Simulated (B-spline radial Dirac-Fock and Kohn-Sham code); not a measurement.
## Binding energies of Am⁵⁶⁺

System: the Am⁵⁶⁺ ion in the configuration 1s2 2s2 2p6 3s2 3p6 3d10 4s2 4p6 4d3; nuclear rms radius 5.9048 fm (A = 243).

Model: relaxed Dirac-Fock hole states (ΔSCF) with Breit and QED corrections and a finite nucleus. Program: a radial B-spline solver. Electron correlation is not included. Energies are counted from the vacuum level.

All terms are in eV, carry their sign (relaxation lowers the binding energy) and add up to the binding energy; ⟨r⟩ is the mean radius of the orbital in the initial state.

```csv
subshell,−ε (Koopmans),relaxation,Breit,QED,binding energy,⟨r⟩ (bohr)
K (1s),129009.8,-69.63,-540.22,-287.53,128112.4,0.013
L1 (2s),27089.9,-28.10,-69.70,-48.68,26943.4,0.054
L2 (2p1/2),26238.0,-33.76,-113.58,-4.61,26086.0,0.043
L3 (2p3/2),21733.3,-27.51,-59.80,-6.56,21639.4,0.054
M1 (3s),9188.3,-7.17,-15.33,-11.75,9154.0,0.138
M2 (3p1/2),8809.4,-8.25,-24.74,-1.49,8774.9,0.130
M3 (3p3/2),7720.8,-6.46,-12.64,-1.88,7699.8,0.148
M4 (3d3/2),7140.4,-8.66,-11.12,0.76,7121.4,0.127
M5 (3d5/2),6923.7,-7.94,-7.62,0.23,6908.4,0.132
N1 (4s),4271.8,-1.08,-4.99,-3.82,4261.9,0.280
N2 (4p1/2),4091.8,-1.23,-7.84,-0.47,4082.3,0.275
N3 (4p3/2),3734.1,-0.96,-3.95,-0.62,3728.6,0.302
"N4,5 (4d)",3442.3,-1.05,-2.59,0.12,3438.7,0.296
```

For the deepest level, K (1s), the Breit terms make up -0.422 % of the binding energy, QED -0.224 % and orbital relaxation -0.054 %.

Spin-orbit splittings: 2p 4446.6 eV, 3p 1075.1 eV, 3d 213.0 eV, 4p 353.7 eV.

Going to the tabulated ground configuration of the next ion removes an electron from N4,5 (4d), computed at 3438.7 eV. NIST lists 3479 ± 5 eV as the ionisation energy of this species (theoretical), +40.27 eV from the computed value. Where a p, d or f shell is open in either ion the computed value averages over both j values and all terms, while the table refers to the lowest levels; that difference holds spin-orbit splitting (largest in heavy or highly charged ions), term energies where several electrons share open shells, and correlation, and it can reach 10 % or more.
